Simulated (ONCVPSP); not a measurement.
Pseudopotential generation for tellurium: ONCV, LDA (Perdew-Zunger), fully relativistic.

The input file (ONCVPSP 4.0.1):

```
# ATOM AND REFERENCE CONFIGURATION
# atsym  z   nc   nv     iexc    psfile
  Te 52.00    6    5        3      upf
#
#   n    l    f
    1    0    2.00
    2    0    2.00
    2    1    6.00
    3    0    2.00
    3    1    6.00
    3    2   10.00
    4    0    2.00
    4    1    6.00
    4    2   10.00
    5    0    2.00
    5    1    2.00
#
# PSEUDOPOTENTIAL AND OPTIMIZATION
# lmax
    3
#
#   l,   rc,      ep,       ncon, nbas, qcut
    0    1.50    0.00    4    8    8.30
    1    1.15    0.00    4    7   14.70
    2    1.15    0.00    4    9   11.50
    3    1.50    0.06    3    7    6.90
#
# LOCAL POTENTIAL
# lloc, lpopt,  rc(5),   dvloc0
    4    4    0.85    1.00
#
# VANDERBILT-KLEINMAN-BYLANDER PROJECTORs
# l, nproj, debl
    0    2    2.80
    1    2    3.20
    2    2    2.90
    3    2    2.30
#
# MODEL CORE CHARGE
# icmod, fcfact, rcfact
    0    0.00    0.00
#
# LOG DERIVATIVE ANALYSIS
# epsh1, epsh2, depsh
   -8.00    5.00    0.04
#
# OUTPUT GRID
# rlmax, drl
    6.00    0.01
#
# TEST CONFIGURATIONS
# ncnf
    4
# nvcnf
#   n    l    f
    5
    4    0    2.00
    4    1    6.00
    4    2   10.00
    5    0    2.00
    5    1    4.00
#
    5
    4    0    2.00
    4    1    6.00
    4    2   10.00
    5    0    2.00
    5    1    3.00
#
    5
    4    0    2.00
    4    1    6.00
    4    2   10.00
    5    0    2.00
    5    1    1.00
#
    5
    4    0    1.00
    4    1    6.00
    4    2   10.00
    5    0    2.00
    5    1    4.00
#
```

Command:

```bash
oncvpspr.x < Te.dat > Te.out
```

Output (shortened: citation, most of the input echo, consistency checks and plot data are left out):

```
ONCVPSP  (Optimized Norm-Conservinng Vanderbilt PSeudopotential)
relativistic version 4.0.1

#   n    l    f        energy (Ha)
    1    0    2.00    -1.1609432D+03
    2    0    2.00    -1.7862050D+02
    2    1    6.00    -1.5741223D+02    -1.6748580D+02
    3    0    2.00    -3.6105774D+01
    3    1    6.00    -2.9643082D+01    -3.1520032D+01
    3    2   10.00    -2.1130006D+01    -2.1522950D+01
    4    0    2.00    -6.7377362D+00
    4    1    6.00    -4.7985867D+00    -5.1591689D+00
    4    2   10.00    -2.2213545D+00    -2.2759174D+00
    5    0    2.00    -1.2147400D+00
    5    1    2.00    -8.1752488D-01    -8.5809727D-01

Reference configufation results
  iterations    24
  all-electron total energy (Ha)   -6.79013229D+03

Begin loop to  construct optimized pseudo wave functions
and semi-local pseudopoentials for all angular momenta

Calculating optimized projector #   1

 for l=   0

    Fraction of norm inside rc  0.989853
    Optimizing pswf for qcut=   8.29 a_B^-1,  ecut=  34.36 Ha
    Residual kinetic energy error=  2.25D-06 Ha

    Energy error per electron        Cutoff
         Ha          eV             Ha
         0.01000     0.27211       10.19
         0.00100     0.02721       21.30
         0.00010     0.00272       27.30
         0.00001     0.00027       31.42

Calculating optimized projector #   2

 for l=   0

    Fraction of norm inside rc  0.221994
    Optimizing pswf for qcut=   8.29 a_B^-1,  ecut=  34.36 Ha
    Residual kinetic energy error=  2.63D-05 Ha

    Energy error per electron        Cutoff
         Ha          eV             Ha
         0.01000     0.27211       10.81
         0.00100     0.02721       25.18
         0.00010     0.00272       31.04
         0.00001     0.00027       55.09

Calculating optimized projector #   1

 for l=   1

    Fraction of norm inside rc  0.866442
    Optimizing pswf for qcut=  14.71 a_B^-1,  ecut= 108.15 Ha
    Residual kinetic energy error=  1.55D-07 Ha

    Energy error per electron        Cutoff
         Ha          eV             Ha
         0.01000     0.27211       50.29
         0.00100     0.02721       66.17
         0.00010     0.00272       79.05
         0.00001     0.00027       89.60

Calculating optimized projector #   2

 for l=   1

    Fraction of norm inside rc  0.051811
    Optimizing pswf for qcut=  14.71 a_B^-1,  ecut= 108.15 Ha
    Residual kinetic energy error=  2.12D-08 Ha

    Energy error per electron        Cutoff
         Ha          eV             Ha
         0.01000     0.27211       34.79
         0.00100     0.02721       57.37
         0.00010     0.00272       72.65
         0.00001     0.00027       84.81

Calculating optimized projector #   1

 for l=   1

    Fraction of norm inside rc  0.889299
    Optimizing pswf for qcut=  14.71 a_B^-1,  ecut= 108.15 Ha
    Residual kinetic energy error=  1.55D-07 Ha

    Energy error per electron        Cutoff
         Ha          eV             Ha
         0.01000     0.27211       49.21
         0.00100     0.02721       65.84
         0.00010     0.00272       78.96
         0.00001     0.00027       89.58

Calculating optimized projector #   2

 for l=   1

    Fraction of norm inside rc  0.054253
    Optimizing pswf for qcut=  14.71 a_B^-1,  ecut= 108.15 Ha
    Residual kinetic energy error=  2.66D-08 Ha

    Energy error per electron        Cutoff
         Ha          eV             Ha
         0.01000     0.27211       29.28
         0.00100     0.02721       57.64
         0.00010     0.00272       73.31
         0.00001     0.00027       85.55

   Wellstate for l =  2  n =  6 kap= -3
     eigenvalue =   0.6786
     asymptotic potential =   1.1786
     half-point radius =  3.7789

Calculating optimized projector #   1

 for l=   2

    Fraction of norm inside rc  0.721290
    Optimizing pswf for qcut=  11.51 a_B^-1,  ecut=  66.26 Ha
    Residual kinetic energy error=  7.92D-06 Ha

    Energy error per electron        Cutoff
         Ha          eV             Ha
         0.01000     0.27211       41.04
         0.00100     0.02721       50.77
         0.00010     0.00272       58.45
         0.00001     0.00027       65.53

Calculating optimized projector #   2

 for l=   2

    Fraction of norm inside rc  0.033541
    Optimizing pswf for qcut=  11.51 a_B^-1,  ecut=  66.26 Ha
    Residual kinetic energy error=  2.23D-06 Ha

    Energy error per electron        Cutoff
         Ha          eV             Ha
         0.01000     0.27211       31.84
         0.00100     0.02721       43.79
         0.00010     0.00272       53.72
         0.00001     0.00027       61.72

   Wellstate for l =  2  n =  6 kap=  2
     eigenvalue =   0.6241

Calculating optimized projector #   1

 for l=   2

    Fraction of norm inside rc  0.732279
    Optimizing pswf for qcut=  11.51 a_B^-1,  ecut=  66.26 Ha
    Residual kinetic energy error=  9.79D-06 Ha

    Energy error per electron        Cutoff
         Ha          eV             Ha
         0.01000     0.27211       41.66
         0.00100     0.02721       51.35
         0.00010     0.00272       59.01
         0.00001     0.00027       66.19

Calculating optimized projector #   2

 for l=   2

    Fraction of norm inside rc  0.033144
    Optimizing pswf for qcut=  11.51 a_B^-1,  ecut=  66.26 Ha
    Residual kinetic energy error=  2.72D-06 Ha

    Energy error per electron        Cutoff
         Ha          eV             Ha
         0.01000     0.27211       32.47
         0.00100     0.02721       44.45
         0.00010     0.00272       54.36
         0.00001     0.00027       62.27

   Wellstate for l =  3  n =  4 kap= -4
     eigenvalue =   0.0600
     asymptotic potential =   0.5600
     half-point radius =  2.9782

   Wellstate for l =  3  n =  6 kap= -4
     eigenvalue =   2.3600
     asymptotic potential =   2.8600
     half-point radius =  3.1882

Calculating optimized projector #   1

 for l=   3

    Fraction of norm inside rc  0.262259
    Optimizing pswf for qcut=   6.89 a_B^-1,  ecut=  23.76 Ha
    Residual kinetic energy error=  1.16D-02 Ha

    Energy error per electron        Cutoff
         Ha          eV             Ha
         0.01000     0.27211       24.35
         0.00100     0.02721       92.22

Calculating optimized projector #   2

 for l=   3

    Fraction of norm inside rc  0.103232
    Optimizing pswf for qcut=   6.89 a_B^-1,  ecut=  23.76 Ha
    Residual kinetic energy error=  8.10D-02 Ha

    Energy error per electron        Cutoff
         Ha          eV             Ha
         0.01000     0.27211       36.68
         0.00100     0.02721      105.06
         0.00010     0.00272      127.07
         0.00001     0.00027      196.19

   Wellstate for l =  3  n =  4 kap=  3
     eigenvalue =   0.0600

   Wellstate for l =  3  n =  6 kap=  3
     eigenvalue =   2.3588

Calculating optimized projector #   1

 for l=   3

    Fraction of norm inside rc  0.264695
    Optimizing pswf for qcut=   6.89 a_B^-1,  ecut=  23.76 Ha
    Residual kinetic energy error=  1.19D-02 Ha

    Energy error per electron        Cutoff
         Ha          eV             Ha
         0.01000     0.27211       24.43
         0.00100     0.02721       92.46

Calculating optimized projector #   2

 for l=   3

    Fraction of norm inside rc  0.103237
    Optimizing pswf for qcut=   6.89 a_B^-1,  ecut=  23.76 Ha
    Residual kinetic energy error=  8.21D-02 Ha

    Energy error per electron        Cutoff
         Ha          eV             Ha
         0.01000     0.27211       37.65
         0.00100     0.02721      105.10
         0.00010     0.00272      127.27
         0.00001     0.00027      196.86

Construct Vanderbilt / Kleinmman-Bylander projectors

B matrix Hermiticity error, ll=  0  kap= -1
   1   2    1.3727D-03

  Orthonormal projector coefficients  1.3280E+01  3.3850E+00

B matrix Hermiticity error, ll=  1  kap= -2
   1   2    7.8079D-04

  Orthonormal projector coefficients  1.3626E+01  2.0260E+00

B matrix Hermiticity error, ll=  1  kap=  1
   1   2    8.8685D-04

  Orthonormal projector coefficients  1.2725E+01  2.0542E+00

B matrix Hermiticity error, ll=  2  kap= -3
   1   2   -3.6807D-04

  Orthonormal projector coefficients  1.6641E+00  6.2733E-01

B matrix Hermiticity error, ll=  2  kap=  2
   1   2   -3.7828D-04

  Orthonormal projector coefficients  1.5075E+00  6.1253E-01

B matrix Hermiticity error, ll=  3  kap= -4
   1   2   -1.4505D-04

  Orthonormal projector coefficients -1.2586E+01 -6.6493E+00

B matrix Hermiticity error, ll=  3  kap=  3
   1   2   -1.4603D-04

  Orthonormal projector coefficients -1.2617E+01 -6.6442E+00

 Orthonormal scalar projector coefficients, l =  1
  1.3313E+01  2.0450E+00  2.4507E-03  8.0858E-06

 Orthonormal spin-orbit projector coefficients, l =  1
  8.9311E-01 -3.5585E-01  4.4363E-02 -1.5305E-04

 Orthonormal scalar projector coefficients, l =  2
  1.5975E+00  6.2363E-01  1.2871E-03  4.5663E-04

 Orthonormal spin-orbit projector coefficients, l =  2
  9.3958E-02 -3.7969E-02  1.6897E-02 -4.3171E-03

 Orthonormal scalar projector coefficients, l =  3
 -1.2599E+01 -6.6471E+00 -1.8392E-05 -1.1118E-06

 Orthonormal spin-orbit projector coefficients, l =  3
  9.3881E-03 -7.1858E-03  5.6209E-03 -5.0178E-04

Pseudoatom total energy -267.031828

Diagnostic tests using Vanderbilt-Kleinman-Bylander pseudopotentials
  relativistic with J = L +/- 1/2 projectors

   l  kap   rcore       rmatch      e in        delta e    norm test   slope test

   0  -1   1.5008252   1.5463935  -6.7377362   0.0000070   1.0003434   1.0002989
   0  -1   1.5008252   1.5463935  -1.2147400   0.0000026   1.0000573   1.0000361

   1  -2   1.1535036   1.1885265  -4.7985867  -0.0000165   1.0002669   1.0003023
   1   1   1.1535036   1.1885265  -5.1591689   0.0000087   1.0002913   1.0002951
   1  -2   1.1535036   1.1885265  -0.8175249   0.0000225   1.0001212   1.0000979
   1   1   1.1535036   1.1885265  -0.8580973   0.0000552   1.0001550   1.0001361

   2  -3   1.1535036   1.1885265  -2.2213545  -0.0000110   1.0002060   1.0002969
   2   2   1.1535036   1.1885265  -2.2759174   0.0000558   1.0002241   1.0002330
   2  -3   1.1535036   1.1885265   0.6786455   0.0000934   1.0005132   1.0005132
   2   2   1.1535036   1.1885265   0.6739798   0.0001135   1.0005151   1.0005151

   3  -4   1.5008252   1.5463935   0.0600000  -0.0009384   0.9998894   0.9998894
   3   3   1.5008252   1.5463935   0.0587674  -0.0009327   0.9998916   0.9998916
   3  -4   1.5008252   1.5463935   2.3600000  -0.0000478   1.0005976   1.0005976
   3   3   1.5008252   1.5463935   2.3583924  -0.0000490   1.0006015   1.0006015

Diagnostic tests using Vanderbilt-Kleinman-Bylander pseudopotentials
  relativistic with scalar and spin-orbit non-local projectors

   l  kap   rcore       rmatch      e in        delta e    norm test   slope test

   0  -1   1.5008252   1.5463935  -6.7377362   0.0000070   1.0003434   1.0002989
   0  -1   1.5008252   1.5463935  -1.2147400   0.0000026   1.0000573   1.0000361

   1  -2   1.1535036   1.1885265  -4.7985867  -0.0005136   1.0002787   1.0002039
   1   1   1.1535036   1.1885265  -5.1591689  -0.0004887   1.0002943   1.0002016
   1  -2   1.1535036   1.1885265  -0.8175249   0.0000143   1.0000685   1.0000936
   1   1   1.1535036   1.1885265  -0.8580973   0.0000510   1.0001333   1.0001343

   2  -3   1.1535036   1.1885265  -2.2213545  -0.0002255   1.0002139   1.0001747
   2   2   1.1535036   1.1885265  -2.2759174  -0.0001597   1.0002323   1.0001174
   2  -3   1.1535036   1.1885265   0.6786455  -0.0000999   1.0004863   1.0004863
   2   2   1.1535036   1.1885265   0.6739798  -0.0000698   1.0004877   1.0004877

   3  -4   1.5008252   1.5463935   0.0600000  -0.0009361   0.9998885   0.9998885
   3   3   1.5008252   1.5463935   0.0587674  -0.0009304   0.9998907   0.9998907
   3  -4   1.5008252   1.5463935   2.3600000  -0.0000386   1.0005965   1.0005965
   3   3   1.5008252   1.5463935   2.3583924  -0.0000397   1.0006004   1.0006004

Ghost test for J = L + 1/2

 Testing for bound ghosts
   n   l    E NL Schr. Eq   E Basis Diag.   E Cutoff

   1   0       -6.737729       -6.737725    118.12
   2   0       -1.214737       -1.207834    118.12

   2   1       -4.798603       -4.798593    168.21
   3   1       -0.817502       -0.652003    168.21

   3   2       -2.221365       -2.220704    333.37

   4   3       -0.178905       -0.004431    130.66

 Testing for highly-localized positive-energy ghosts
       l    <radius>/rc     E Basis Diag.   E Cutoff

Ghost test for J = L - 1/2

 Testing for bound ghosts
   n   l    E NL Schr. Eq   E Basis Diag.   E Cutoff

   1   0       -6.737729       -6.737725    118.12
   2   0       -1.214737       -1.207834    118.12

   2   1       -5.159160       -5.159154    168.21
   3   1       -0.858042       -0.714618    168.21

   3   2       -2.275862       -2.275287    333.37

   4   3       -0.179030       -0.005418    130.66

 Testing for highly-localized positive-energy ghosts
       l    <radius>/rc     E Basis Diag.   E Cutoff

Test configuration 0

   n   l kap    f        eae           eps        diff
   1   0  -1  2.0000-1160.94319702
   2   0  -1  2.0000 -178.62049924
   2   1  -2  4.0000 -157.41222684
   2   1   1  2.0000 -167.48579741
   3   0  -1  2.0000  -36.10577427
   3   1  -2  4.0000  -29.64308234
   3   1   1  2.0000  -31.52003187
   3   2  -3  6.0000  -21.13000614
   3   2   2  4.0000  -21.52294988
   4   0  -1  2.0000   -6.73773623   -6.73772927    6.96E-06
   4   1  -2  4.0000   -4.79858674   -4.79860320   -1.65E-05
   4   1   1  2.0000   -5.15916888   -5.15916017    8.70E-06
   4   2  -3  6.0000   -2.22135451   -2.22136546   -1.10E-05
   4   2   2  4.0000   -2.27591739   -2.27586157    5.58E-05
   5   0  -1  2.0000   -1.21473995   -1.21473736    2.59E-06
   5   1  -2  1.3333   -0.81752488   -0.81750237    2.25E-05
   5   1   1  0.6667   -0.85809727   -0.85804210    5.52E-05

    Total energies and differences
      AE_ref= -6.79013229E+03  AE_tst= -6.79013229E+03  dif=  0.00E+00
      PS_ref= -2.67031828E+02  PS_tst= -2.67031828E+02  dif=  5.68E-14
      PSP excitation error= -5.68E-14

Test configuration 1

   n   l kap    f        eae           eps        diff
   1   0  -1  2.0000-1160.21494389
   2   0  -1  2.0000 -177.89733144
   2   1  -2  4.0000 -156.68849889
   2   1   1  2.0000 -166.76183896
   3   0  -1  2.0000  -35.38467342
   3   1  -2  4.0000  -28.92196047
   3   1   1  2.0000  -30.79879516
   3   2  -3  6.0000  -20.40889843
   3   2   2  4.0000  -20.80181050
   4   0  -1  2.0000   -6.02099035   -6.02087622    1.14E-04
   4   1  -2  4.0000   -4.08265566   -4.08282930   -1.74E-04
   4   1   1  2.0000   -4.44287760   -4.44304924   -1.72E-04
   4   2  -3  6.0000   -1.50883781   -1.50894132   -1.04E-04
   4   2   2  4.0000   -1.56309515   -1.56313909   -4.39E-05
   5   0  -1  2.0000   -0.56387529   -0.56388108   -5.79E-06
   5   1  -2  2.6667   -0.21547595   -0.21547446    1.49E-06
   5   1   1  1.3333   -0.24562339   -0.24559872    2.47E-05

    Total energies and differences
      AE_ref= -6.79013229E+03  AE_tst= -6.79116629E+03  dif= -1.03E+00
      PS_ref= -2.67031828E+02  PS_tst= -2.68065796E+02  dif= -1.03E+00
      PSP excitation error= -3.63E-05

Test configuration 2

   n   l kap    f        eae           eps        diff
   1   0  -1  2.0000-1160.55280342
   2   0  -1  2.0000 -178.23342398
   2   1  -2  4.0000 -157.02479109
   2   1   1  2.0000 -167.09821190
   3   0  -1  2.0000  -35.72008179
   3   1  -2  4.0000  -29.25737785
   3   1   1  2.0000  -31.13424991
   3   2  -3  6.0000  -20.74430386
   3   2   2  4.0000  -21.13722618
   4   0  -1  2.0000   -6.35500636   -6.35487473    1.32E-04
   4   1  -2  4.0000   -4.41641496   -4.41652809   -1.13E-04
   4   1   1  2.0000   -4.77675121   -4.77684918   -9.80E-05
   4   2  -3  6.0000   -1.84141982   -1.84149354   -7.37E-05
   4   2   2  4.0000   -1.89578495   -1.89579598   -1.10E-05
   5   0  -1  2.0000   -0.87161881   -0.87161783    9.79E-07
   5   1  -2  2.0000   -0.49967524   -0.49966767    7.57E-06
   5   1   1  1.0000   -0.53488919   -0.53485390    3.53E-05

    Total energies and differences
      AE_ref= -6.79013229E+03  AE_tst= -6.79080109E+03  dif= -6.69E-01
      PS_ref= -2.67031828E+02  PS_tst= -2.67700604E+02  dif= -6.69E-01
      PSP excitation error= -2.40E-05

Test configuration 3

   n   l kap    f        eae           eps        diff
   1   0  -1  2.0000-1161.37784184
   2   0  -1  2.0000 -179.05008941
   2   1  -2  4.0000 -157.84235594
   2   1   1  2.0000 -167.91615347
   3   0  -1  2.0000  -36.53315925
   3   1  -2  4.0000  -30.07048179
   3   1   1  2.0000  -31.94755598
   3   2  -3  6.0000  -21.55742124
   3   2   2  4.0000  -21.95039966
   4   0  -1  2.0000   -7.16030583   -7.16060204   -2.96E-04
   4   1  -2  4.0000   -5.22023666   -5.22011172    1.25E-04
   4   1   1  2.0000   -5.58122196   -5.58106745    1.55E-04
   4   2  -3  6.0000   -2.63958776   -2.63949128    9.65E-05
   4   2   2  4.0000   -2.69444592   -2.69427769    1.68E-04
   5   0  -1  2.0000   -1.58474793   -1.58475181   -3.88E-06
   5   1  -2  0.6667   -1.16107605   -1.16102423    5.18E-05
   5   1   1  0.3333   -1.20733041   -1.20724091    8.95E-05

    Total energies and differences
      AE_ref= -6.79013229E+03  AE_tst= -6.78913041E+03  dif=  1.00E+00
      PS_ref= -2.67031828E+02  PS_tst= -2.66029994E+02  dif=  1.00E+00
      PSP excitation error=  4.80E-05

Test configuration 4

   n   l kap    f        eae           eps        diff
   1   0  -1  2.0000-1161.06684108
   2   0  -1  2.0000 -178.69999997
   2   1  -2  4.0000 -157.49364281
   2   1   1  2.0000 -167.56868939
   3   0  -1  2.0000  -36.16924525
   3   1  -2  4.0000  -29.70599443
   3   1   1  2.0000  -31.58431798
   3   2  -3  6.0000  -21.19348550
   3   2   2  4.0000  -21.58678074
   4   0  -1  1.0000   -6.69892815   -6.74080352   -4.19E-02
   4   1  -2  4.0000   -4.73964191   -4.74956961   -9.93E-03
   4   1   1  2.0000   -5.10909957   -5.12203463   -1.29E-02
   4   2  -3  6.0000   -2.12403856   -2.12803037   -3.99E-03
   4   2   2  4.0000   -2.18179370   -2.18613882   -4.35E-03
   5   0  -1  2.0000   -0.95553360   -0.95794354   -2.41E-03
   5   1  -2  2.6667   -0.55261779   -0.55270816   -9.04E-05
   5   1   1  1.3333   -0.59335682   -0.59353637   -1.80E-04

    Total energies and differences
      AE_ref= -6.79013229E+03  AE_tst= -6.78481269E+03  dif=  5.32E+00
      PS_ref= -2.67031828E+02  PS_tst= -2.61691694E+02  dif=  5.34E+00
      PSP excitation error= -2.05E-02
```

The run took about 14 s on one core of a shared server CPU.
